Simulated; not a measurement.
Question: The table gives one normalised radial function P(r) = r R(r) of Sg2+ in [Rn] 5f14 6d3 7s1 (r in bohr). Method: scalar-relativistic Kohn-Sham, PBE, spin-polarised, spherical densities, finite nucleus; open shells are filled with parallel spins first (spin-orbit coupling, left out, can overturn this in heavy ions); Fermi nuclear charge, rms radius 5.97 fm (estimated from 0.836 A^(1/3) + 0.57 fm); computed with a radial shooting solver on a logarithmic mesh with Libxc functionals.

r            P
0.0007543   0.0380
0.00103     0.0446
0.001408    0.0515
0.001923    0.0580
0.002606    0.0629
0.003561    0.0648
0.004865    0.0613
0.006646    0.0493
0.009079    0.0262
0.0123     -0.0077
0.01681    -0.0497
0.02297    -0.0849
0.03137    -0.0897
0.04286    -0.0413
0.05809     0.0507
0.07936     0.1262
0.1084      0.0834
0.1481     -0.0822
0.2007     -0.1763
0.2742     -0.0128
0.3746      0.2288
0.5118      0.1304
0.6992     -0.2493
0.9476     -0.3593
1.295       0.0196
1.769       0.5373
2.416       0.7377
3.301       0.5339
4.474       0.2289
6.112       0.0506
8.35        0.0048

Which n and l does it have? It may be an empty orbital.

Answer: n = 7, l = 0: the number of nodes gives n - l - 1 = 6, the rise at small r (about r^(l+1), flatter next to the nucleus through relativity) gives l, and the extent must fit the shell. The curve is that of 7s up; the table hardly tells the two spins apart. 7s up: eigenvalue -22.723 eV, 6 radial nodes at r = 0.0116, 0.0496, 0.129, 0.278, 0.573, 1.28 bohr, <r> = 2.63 bohr, 90 % of the charge inside 3.75 bohr.

The calculation behind this took 0.48 s on one thread (processor not recorded).
